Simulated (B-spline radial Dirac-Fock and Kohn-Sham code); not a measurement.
## Cm⁶⁺: non-radiative channels of the 3d5/2 vacancy

System: Cm⁶⁺, [Rn] 5f4, inside a Watson sphere of charge -6 and radius 1.8 Å (a model of the Madelung potential; inside it an electron's potential energy is raised by 48.0 eV).

Level of theory: a relativistic independent-particle model: LDA orbitals of the hole state, radiative multipoles to third order, Auger rates from the Coulomb interaction with a continuum orbital, Dirac-Fock energies; a radial finite-basis atomic code. Kinetic energies are configuration averages from the vacuum level; the two-hole energies are estimated from single-hole states.

```
transition  kinetic energy (eV)  width (meV)  share (%)
   M5-N1N5               1359.4          123        3.1
   M5-N2N5               1540.4          124        3.2
   M5-N1N7               1753.5         70.4        1.8
   M5-N3N5               1841.5          177        4.5
   M5-N2N7               1935.4         45.6        1.2
   M5-N4N5               2126.6          257        6.5
   M5-N5N5               2181.3          281        7.2
   M5-N4N7               2522.2          158        4.0
   M5-N5N6               2562.3          245        6.2
   M5-N5N7               2579.0          399       10.2
   M5-N5O3               2828.1         43.5        1.1
   M5-N5O4               2944.2         52.0        1.3
   M5-N5O5               2956.4         96.2        2.5
   M5-N6N7               2957.2          709       18.1
   M5-N7N7               2972.4          484       12.3
   M5-N7O5               3352.7         63.3        1.6
```

The listed channels hold 85 % of the non-radiative rate. Summed by principal shells, of 3.92 eV in all: MNN 81.9 %, MNO 16.2 %, MOO 0.9 %, MNP 0.9 %.

Values without a named source are computed, but for edge energies of neutral atoms, which are taken from tables.
